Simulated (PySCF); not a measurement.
Compound: C6H7S (charge +1).
Bonds: C1–C2, C2–C3 (aromatic), C3–C4 (aromatic), C4–S5 (aromatic), S5–C6 (aromatic), C6–C7 (aromatic), C2–C7 (aromatic). Hydrogens: H8, H9, H10 on C1; H11 on C3; H12 on C4; H13 on C6; H14 on C7.

A PySCF run (density fitting, gas phase, GFN2-xTB geometry) gave HOMO -12.33 eV, LUMO -8.42 eV.

Question: Which of these levels was it?
A. BP86/cc-pVDZ
B. PBE0/pcSseg-1
C. PBE0/aug-pcSseg-1
D. PBE0/def2-SVPD
E. HSE06/def2-SVPD

Answer: A. It is BP86/cc-pVDZ. All candidates on this geometry:

```json
{"level and settings": "BP86/cc-pVDZ", "kind": "GGA", "basis functions": "137", "SCF cycles": "15", "E (Eh)": "-630.8269", "HOMO (eV)": "-12.33", "LUMO (eV)": "-8.42"}
{"level and settings": "HSE06/def2-SVPD", "kind": "screened hybrid, exact exchange at short range", "basis functions": "203", "SCF cycles": "14", "E (Eh)": "-630.1178", "HOMO (eV)": "-12.94", "LUMO (eV)": "-8.02"}
{"level and settings": "PBE0/def2-SVPD", "kind": "global hybrid", "basis functions": "203", "SCF cycles": "13", "E (Eh)": "-630.0810", "HOMO (eV)": "-13.33", "LUMO (eV)": "-7.65"}
{"level and settings": "PBE0/pcSseg-1", "kind": "global hybrid", "basis functions": "161", "SCF cycles": "13", "E (Eh)": "-630.3062", "HOMO (eV)": "-13.41", "LUMO (eV)": "-7.72"}
{"level and settings": "PBE0/aug-pcSseg-1", "kind": "global hybrid", "basis functions": "252", "SCF cycles": "13", "E (Eh)": "-630.3176", "HOMO (eV)": "-13.31", "LUMO (eV)": "-7.61"}
```

The nearest other candidate, by the summed differences of HOMO and LUMO, is HSE06/def2-SVPD: its HOMO differs by -0.61 eV and its LUMO by +0.40 eV. Cycle counts include a coarse-grid stage where the run had one.

Run times: 5 timed runs behind this (inputs of 14 atoms) took 17 to 40 s of wall time each (median 25 s), on one thread of Arm Neoverse V1. Among them: PBE0/pcSseg-1 NMR shielding, 17 s; TDDFT PBE0/def2-SVPD, 25 s; PBE0/aug-pcSseg-1 NMR shielding, 35 s; TDDFT HSE06/def2-SVPD, 40 s. This isn't a like-for-like benchmark. The hosts were shared with other jobs.
